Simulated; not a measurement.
The numbers below are computed, except where a source is named.
Es4+, 95 electrons, occupied as [Rn] 5f9 (the NIST ground configuration).

Level of theory: Dirac Kohn-Sham, PBE, spin-unpolarised, spherical densities, finite nucleus; open shells fill j = l - 1/2 first; Fermi nuclear charge, rms radius 5.85 fm (estimated from 0.836 A^(1/3) + 0.57 fm) (a radial shooting solver on a logarithmic mesh with Libxc functionals).

Energy parts (eV):
total: -924277.19
kinetic: 1181265.47
electron-nucleus: -2427347.24
Hartree: 336725.67
exchange-correlation: -14921.10

Orbitals (lengths in bohr, moments of r in powers of bohr; r(max) is where P^2 peaks; r(90%) holds 90 % of the orbital's charge):
| orbital | occ. | eigenvalue (eV) | r(max) | r(90%) | small-component weight |
|---|---|---|---|---|---|
| 1s1/2 | 2 | -138634.0 | 0.007067 | 0.0228 | 1.51e-01 |
| 2s1/2 | 2 | -26679.87 | 0.04325 | 0.0801 | 3.62e-02 |
| 2p1/2 | 2 | -25832.87 | 0.03013 | 0.0689 | 3.65e-02 |
| 2p3/2 | 4 | -20284.04 | 0.04002 | 0.0838 | 2.98e-02 |
| 3s1/2 | 2 | -6923.965 | 0.1226 | 0.195 | 1.26e-02 |
| 3p1/2 | 2 | -6528.068 | 0.1129 | 0.187 | 1.26e-02 |
| 3p3/2 | 4 | -5225.178 | 0.1323 | 0.214 | 1.06e-02 |
| 3d3/2 | 4 | -4599.833 | 0.1011 | 0.191 | 1.05e-02 |
| 3d5/2 | 6 | -4347.537 | 0.1062 | 0.198 | 1.00e-02 |
| 4s1/2 | 2 | -1871.156 | 0.2720 | 0.407 | 4.70e-03 |
| 4p1/2 | 2 | -1686.855 | 0.2671 | 0.407 | 4.60e-03 |
| 4p3/2 | 4 | -1334.769 | 0.3039 | 0.461 | 3.84e-03 |
| 4d3/2 | 4 | -1042.917 | 0.2906 | 0.463 | 3.63e-03 |
| 4d5/2 | 6 | -980.0476 | 0.3008 | 0.478 | 3.45e-03 |
| 4f5/2 | 6 | -595.5560 | 0.2515 | 0.473 | 3.11e-03 |
| 4f7/2 | 8 | -578.2055 | 0.2559 | 0.480 | 3.04e-03 |
| 5s1/2 | 2 | -463.9837 | 0.5544 | 0.815 | 1.62e-03 |
| 5p1/2 | 2 | -388.1585 | 0.5659 | 0.847 | 1.52e-03 |
| 5p3/2 | 4 | -297.6684 | 0.6393 | 0.961 | 1.24e-03 |
| 5d3/2 | 4 | -186.2616 | 0.6776 | 1.07 | 1.02e-03 |
| 5d5/2 | 6 | -172.7578 | 0.7006 | 1.11 | 9.61e-04 |
| 6s1/2 | 2 | -101.7961 | 1.155 | 1.77 | 4.12e-04 |
| 6p1/2 | 2 | -78.3792 | 1.243 | 1.96 | 3.40e-04 |
| 6p3/2 | 4 | -62.6355 | 1.436 | 2.27 | 2.53e-04 |
| 5f5/2 | 6 | -50.7627 | 0.8285 | 1.63 | 5.41e-04 |
| 5f7/2 | 3 | -48.7480 | 0.8447 | 1.67 | 5.18e-04 |

The highest occupied level is 5f7/2 at -48.748 eV. Summed over all electrons, <r^2> = 44.92 bohr^2, which gives a Langevin (diamagnetic) susceptibility term of -35.6 x 10^-6 cm^3/mol.

The run behind this needed 0.25 s (wall time) on one thread (processor not recorded).
